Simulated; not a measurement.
Mulliken charges of `CB(Cl)Cl` from ωB97M-V/def2-TZVPP (PBE0-D4/def2-TZVP geometry).

```json
{"atom": "C1", "x (Å)": "0.172", "y (Å)": "0.722", "z (Å)": "0.102", "charge (e)": "-0.314"}
{"atom": "B2", "x (Å)": "-0.126", "y (Å)": "-0.789", "z (Å)": "-0.090", "charge (e)": "0.138"}
{"atom": "Cl3", "x (Å)": "-1.272", "y (Å)": "-1.625", "z (Å)": "0.936", "charge (e)": "-0.097"}
{"atom": "Cl4", "x (Å)": "0.634", "y (Å)": "-1.707", "z (Å)": "-1.373", "charge (e)": "-0.097"}
{"atom": "H5", "x (Å)": "-0.547", "y (Å)": "1.284", "z (Å)": "-0.509", "charge (e)": "0.125"}
{"atom": "H6", "x (Å)": "0.031", "y (Å)": "1.047", "z (Å)": "1.134", "charge (e)": "0.122"}
{"atom": "H7", "x (Å)": "1.168", "y (Å)": "0.999", "z (Å)": "-0.246", "charge (e)": "0.122"}
```

Task: By hand: the dipole of these point charges (1 e Å = 4.8032 D).

Result: Σ q r = (0.068, 0.398, 0.043) e Å, of length 0.406 e Å = 1.95 D.

Task: How does the dipole of the full density compare? (An estimate is asked.)

Result: The calculation gave: (0.049, 0.286, 0.030) e Å, 1.40 D; the point charges give 1.39 times that, at 0° from its direction.

Point charges leave out the atoms' own dipoles, such as those of lone pairs, and Mulliken's split depends on the basis, so the two needn't agree.

Wall-clock times of runs on this molecule (7 atoms): PBE0-D4/def2-TZVPP single point, 1.6 s; B97M-V/def2-TZVPP single point, 5.5 s; wB97M-V/def2-TZVPP single point, 6.5 s; PBE0-D4/def2-TZVP relaxation, 51 s; PBE0-D4/def2-TZVP vibrational analysis, 52 s. They ran on 4 threads of Arm Neoverse V1. The hosts were shared with other jobs. The program was a development build.
